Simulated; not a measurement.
A geometry optimisation was started from the structure below. CH6F2Si2 (intended: SMILES FC[SiH2][SiH2]F), all coordinates scaled by 1.20.

```xyz
11

F     -3.1302     0.1179     1.2854
C     -1.6982     0.7331     0.7208
Si    -0.3631    -0.9483     0.0835
Si     1.9486     0.0536    -0.8280
F      2.8450     1.1176     0.6411
H     -1.1029     1.4302     1.6861
H     -1.9361     1.5289    -0.3196
H     -1.1495    -1.8716    -1.1979
H     -0.0439    -2.0017     1.4624
H      1.6252     1.1082    -2.2050
H      3.0051    -1.2679    -1.3288
```
Charge 0, spin multiplicity 1.

Q: Where does a relaxation with PBE0/def2-TZVP, restricted as run take it?

A: After 10 energy evaluations the energy has fallen by 154.5 kcal/mol and the intended bonds are there. Against the start: Newly counted as bonds: F1–C2 (1.66 → 1.39 Å), C2–H6 (1.33 → 1.09 Å), C2–H7 (1.33 → 1.10 Å), Si3–Si4 (2.68 → 2.35 Å), Si3–H8 (1.76 → 1.49 Å), Si3–H9 (1.76 → 1.49 Å), Si4–F5 (2.02 → 1.61 Å), Si4–H10 (1.76 → 1.49 Å), Si4–H11 (1.76 → 1.49 Å). The end point (C1): minimum.

Final geometry:
```xyz
11

F     -2.6810     0.1195     1.0997
C     -1.4708     0.6163     0.6316
Si    -0.3305    -0.8054     0.0945
Si     1.7002     0.0476    -0.7205
F      2.4220     0.9102     0.4291
H     -1.0114     1.2070     1.4309
H     -1.6802     1.2907    -0.2055
H     -0.9767    -1.5786    -1.0013
H     -0.0831    -1.7109     1.2475
H      1.4873     0.9481    -1.8847
H      2.6242    -1.0446    -1.1214
```

Bonds are judged by distance (1.2 times the sum of covalent radii, 1.32 for bridging hydrogen, 1.5 where pieces are held stiffly; atoms across a flat four-ring of two O, N, S or halogen bridges, and doubly bridged s-block atoms, are not joined).
